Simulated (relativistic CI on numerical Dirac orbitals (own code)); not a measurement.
Calculated at this level of theory: Dirac-Coulomb-Breit CI, separate exchange-only KLI orbitals for each configuration, model QED, unscaled Slater integrals (own radial code, finite nucleus).

Configurations in the expansion (outside the closed core [Ne]): 3s2.3p2, 3s2.3p.3d, 3s.3p3, 3s2.3d2, 3p4, 3s.3p2.3d, 3p2.3d2, 3s.3p.3d2, 3p3.3d, 3s2.3d.4s, 3s2.3p.4s, 3s2.3d.4p, 3s2.3p.4p, 3s.3p.3d.4s, 3p3.4s, 3s2.3p.4d, 3s.3p.3d.4p, 3s2.3p.4f, 3p3.4p, 3s.3p2.4s, 3p2.3d.4s, 3s.3p2.4p, 3p2.3d.4p, 3s.3p2.4d, 3s2.4s2, 3s.3p2.4f, 3s2.3p.5s, 3s2.4s.4p, 3s2.3p.5p, 3s2.3p.5d, 3s2.4p2, 3s2.3p.5f, 3s2.3p.5g, 3s.3p.4s2, 3s.3p.4s.4p, 3s2.3p.6s. Levels of other configurations are missing.

At this charge energies of transitions that change n are usually good to better than 1 %, and those within a shell (Δn = 0) to a few per cent.

Outline of the computed level scheme of Sg XCIII. Lowest level of each configuration: 3s2.3p2 3P_0 at 0.00 eV; 3s.3p3 3P°_2 at 2496.99 eV; 3s2.3p.3d 3F°_2 at 2531.70 eV; 3s.3p2.3d 3D_1 at 2851.79 eV; 3p4 3P_2 at 5044.74 eV; 3s2.3d2 3F_2 at 5131.12 eV.

Some strong electric-dipole decays among the lowest 45 levels: 3s2.3d2 3F_2 → 3s2.3p.3d 3D°_1 (2.0e+14 s⁻¹); 3s2.3p.3d 3D°_1 → 3s2.3p2 3P_0 (1.8e+14 s⁻¹); 3s.3p2.3d 3D_1 → 3s.3p3 1P°_1 (1.7e+14 s⁻¹); 3s2.3p.3d 3P°_1 → 3s2.3p2 3P_1 (1.5e+14 s⁻¹); 3s.3p3 1D°_2 → 3s2.3p2 1D_2 (1.5e+14 s⁻¹); 3s2.3p.3d 3P°_0 → 3s2.3p2 3P_1 (1.2e+14 s⁻¹); 3s2.3d2 3P_0 → 3s.3p3 1P°_1 (1.2e+14 s⁻¹); 3s.3p3 3P°_1 → 3s2.3p2 1D_2 (9.1e+13 s⁻¹).

LS names give the leading component of a level, which can be under half, so a name can repeat, a term be missing and a line seem to break the LS rules.

Run time: the calculation behind this took 2.5 s on one thread (processor not recorded).
